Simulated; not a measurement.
The input (input.yaml):

```yaml
crystal:
  periodic: [false, false, false]
  atoms:
    - { symbol: Sn, position_ang: [0.0, 0.0, 0.0] }
    - { symbol: H, position_ang: [0.0, 0.0, 1.99] }
    - { symbol: O, position_ang: [1.8483, 0.0, -0.6527] }
    - { symbol: H, position_ang: [2.1646, -0.9521, -0.7693] }
    - { symbol: O, position_ang: [-0.9232, 1.5994, -0.6527] }
    - { symbol: H, position_ang: [-1.881, 1.3686, -0.8751] }
    - { symbol: O, position_ang: [-0.9232, -1.5994, -0.6527] }
    - { symbol: H, position_ang: [-1.3778, -2.065, 0.1197] }
    - { symbol: O, position_ang: [0.0, 0.0, 3.3] }
    - { symbol: H, position_ang: [-0.5144, -0.8011, 3.6371] }
magnetization:
  spin_polarized: true
  initial_magnetization: 1
basis:
  gaussian: { orbitals: def2-SVP }
hamiltonian:
  xc: b3lyp
  dispersion: d4
relax:
  f_tol: 0.15
  max_steps: 25
  restrain:
    - { distance: [1, 8], at: 2.21, k: 30.0 }
    - { distance: [0, 1], at: 1.74, k: 30.0 }
```

Command:

```bash
$ dft run input.yaml --threads 4 --pin off --max-ram 5120MiB --backend cpu --events-out ev --progress --plain --runs-dir out
```

Hardware: 4 threads of Arm Neoverse V1, with other jobs on the host.

Question: Roughly how long does this run take, and how much memory?

Answer: 2.6 min, with a peak of 0.38 GiB, for 25 ionic steps.
